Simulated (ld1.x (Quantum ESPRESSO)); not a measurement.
## Cutoff test, C, RRKJ

- Element: carbon
- Generator: ld1.x (Quantum ESPRESSO) 7.5
- Type: norm-conserving RRKJ (Kleinman–Bylander form)
- Functional: PBE
- Relativity: scalar-relativistic
- Frozen core: [He]
- Valence charge: 4
- Reference configuration: 2s2 2p1 (charge +1)
- Partial waves: 2p (bound): rc 2.75 bohr; 2s (bound): rc 0.85 bohr
- Local potential: the s channel
- Core correction: Bessel-smoothed model core, default radius (core density twice the valence density)

The pseudo-atom Hamiltonian at the reference potential is diagonalised in spherical Bessel functions j_l(qr) that vanish at 20 bohr, with q² up to the cutoff. All-electron valence levels (Ry): 2p -1.2498, 2s -1.8932.

Task: How do the lowest levels (Ry) of each channel move with the cutoff, and are there ghosts?

Result:

```json
{"cutoff (Ry)": "8", "p #1": "-1.0899", "p #2": "-0.2306", "s #1": "-1.7812", "s #2": "-0.3567", "d #1": "-0.1499", "f #1": "-0.0435", "Σ f·Δε (mRy)": "383.9"}
{"cutoff (Ry)": "15", "p #1": "-1.2472", "p #2": "-0.2495", "s #1": "-1.8211", "s #2": "-0.3612", "d #1": "-0.1504", "f #1": "-0.0435", "Σ f·Δε (mRy)": "147.0"}
{"cutoff (Ry)": "21", "p #1": "-1.2497", "p #2": "-0.2499", "s #1": "-1.8588", "s #2": "-0.3664", "d #1": "-0.1504", "f #1": "-0.0435", "Σ f·Δε (mRy)": "69.0"}
{"cutoff (Ry)": "30", "p #1": "-1.2498", "p #2": "-0.2499", "s #1": "-1.8771", "s #2": "-0.3690", "d #1": "-0.1504", "f #1": "-0.0435", "Σ f·Δε (mRy)": "32.2"}
{"cutoff (Ry)": "45", "p #1": "-1.2498", "p #2": "-0.2499", "s #1": "-1.8811", "s #2": "-0.3697", "d #1": "-0.1504", "f #1": "-0.0435", "Σ f·Δε (mRy)": "24.2"}
{"cutoff (Ry)": "60", "p #1": "-1.2498", "p #2": "-0.2499", "s #1": "-1.8832", "s #2": "-0.3699", "d #1": "-0.1504", "f #1": "-0.0435", "Σ f·Δε (mRy)": "19.9"}
{"cutoff (Ry)": "80", "p #1": "-1.2498", "p #2": "-0.2499", "s #1": "-1.8882", "s #2": "-0.3706", "d #1": "-0.1504", "f #1": "-0.0435", "Σ f·Δε (mRy)": "10.0"}
{"cutoff (Ry)": "100", "p #1": "-1.2498", "p #2": "-0.2499", "s #1": "-1.8915", "s #2": "-0.3711", "d #1": "-0.1504", "f #1": "-0.0435", "Σ f·Δε (mRy)": "3.4"}
{"cutoff (Ry)": "140", "p #1": "-1.2498", "p #2": "-0.2499", "s #1": "-1.8922", "s #2": "-0.3712", "d #1": "-0.1504", "f #1": "-0.0435", "Σ f·Δε (mRy)": "1.9"}
{"cutoff (Ry)": "200", "p #1": "-1.2498", "p #2": "-0.2499", "s #1": "-1.8929", "s #2": "-0.3713", "d #1": "-0.1504", "f #1": "-0.0435", "Σ f·Δε (mRy)": "0.5"}
{"cutoff (Ry)": "260", "p #1": "-1.2498", "p #2": "-0.2499", "s #1": "-1.8931", "s #2": "-0.3713", "d #1": "-0.1504", "f #1": "-0.0435", "Σ f·Δε (mRy)": "0.2"}
{"cutoff (Ry)": "400", "p #1": "-1.2498", "p #2": "-0.2499", "s #1": "-1.8932", "s #2": "-0.3713", "d #1": "-0.1504", "f #1": "-0.0435", "Σ f·Δε (mRy)": "0.0"}
```

Result: no extra level below or beside the all-electron valence levels (p, s, d, f tested); 10 mRy is reached at 80 Ry and 1 mRy at 200 Ry.

Its largest configuration-test error is +1171 meV.

The run behind this took 1.9 s (wall time) on one thread (processor not recorded).
